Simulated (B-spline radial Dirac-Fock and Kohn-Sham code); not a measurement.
# Photoelectron lines of Bh⁵⁺ at 791 eV

System: the Bh⁵⁺ ion in the configuration [Rn] 5f14 6d2 (predicted ground configuration).

The computed values come from a radial B-spline solver: independent-particle photoionisation in a Dirac-Hartree-Slater potential with a Latter tail, all multipoles, thresholds from Dirac-Fock ΔSCF. The asymmetry parameter β is from the dipole term alone. Kinetic energies are from the vacuum level. Open shells are spread statistically over j, without multiplet splitting.

The last column is dσ/dΩ = σ/(4π) · [1 − (β/2) P₂(cos θ)] at θ = 0° from the beam of unpolarised light.

```
  subshell  electrons  binding (eV)  kinetic (eV)  σ (kb)      β  dσ/dΩ (kb/sr)
   O1 (5s)          2         696.9         94.09    27.7  -0.16           2.39
O2 (5p1/2)          2         596.5         194.5    23.1   0.41           1.46
O3 (5p3/2)          4         444.7         346.3     109   0.03           8.52
O4 (5d3/2)          4         297.0         494.0    88.8  -0.27           8.02
O5 (5d5/2)          6         274.6         516.4     156   0.42           9.82
O6 (5f5/2)          6         102.5         688.5     208   0.57           11.9
O7 (5f7/2)          8         98.48         692.5     275   0.65           14.8
   P1 (6s)          2         165.9         625.1    7.90   0.44          0.492
P2 (6p1/2)          2         129.9         661.1    4.79   0.01          0.379
P3 (6p3/2)          4         99.56         691.4    22.6   0.47           1.38
P4 (6d3/2)        0.8         60.67         730.3    2.66   0.10          0.201
P5 (6d5/2)        1.2         58.52         732.5    4.38   0.74          0.220
```

Branching ratios of the spin-orbit partners (statistical value in brackets): 5p 4.71 (2.00), 5d 1.75 (1.50), 5f 1.32 (1.33), 6p 4.73 (2.00), 6d 1.65 (1.50).
